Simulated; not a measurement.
Al(NMe3)2H3 (C6H21AlN2). The state is a singlet with charge 0. Geometry PBE-D4/def2-SVP; atoms count from 1.

```tsv
atom	x (Å)	y (Å)	z (Å)
Al1	0.0001	0.0002	0.0006
N2	-1.6095	1.4944	0.3521
C3	-2.8940	0.7801	0.3889
C4	-1.3426	2.1580	1.6365
C5	-1.5810	2.4630	-0.7534
H6	-3.7471	1.4783	0.5593
H7	-2.8698	0.0281	1.2009
H8	-3.0433	0.2487	-0.5708
H9	-1.3193	1.3982	2.4415
H10	-0.3508	2.6481	1.5943
H11	-2.1206	2.9214	1.8737
H12	-0.5862	2.9478	-0.7880
H13	-1.7393	1.9289	-1.7101
H14	-2.3673	3.2452	-0.6341
N15	1.6094	-1.4941	-0.3518
C16	0.9808	-2.8153	-0.4958
C17	2.3205	-1.1165	-1.5818
C18	2.5159	-1.4692	0.8053
H19	1.7400	-3.6132	-0.6730
H20	0.2714	-2.7911	-1.3453
H21	0.4118	-3.0509	0.4242
H22	1.6038	-1.0940	-2.4254
H23	2.7450	-0.1012	-1.4608
H24	3.1424	-1.8333	-1.8166
H25	2.9345	-0.4506	0.9189
H26	1.9446	-1.7132	1.7216
H27	3.3514	-2.1990	0.6873
H28	-0.6869	-0.4026	-1.4292
H29	-0.4336	-0.7884	1.3676
H30	1.1199	1.1921	0.0632
```

**Question.** Estimate the Mulliken populations of the heavy atoms from the PBE0/def2-TZVP orbitals of the program.

**Answer.** 
```tsv
atom	charge (e)
Al1	0.09
N2	-0.08
C3	-0.32
C4	-0.32
C5	-0.32
N15	-0.08
C16	-0.32
C17	-0.32
C18	-0.32
```
Mulliken values and Mayer orders depend strongly on the basis.

**Question.** And the Mayer bond orders between bonded heavy atoms (over 0.3)?

**Answer.** Al1–N2 0.39 (2.22 Å); Al1–N15 0.39 (2.22 Å); N2–C3 0.96 (1.47 Å); N2–C4 0.96 (1.47 Å); N2–C5 0.96 (1.47 Å); N15–C16 0.96 (1.47 Å); N15–C17 0.96 (1.47 Å); N15–C18 0.96 (1.47 Å).
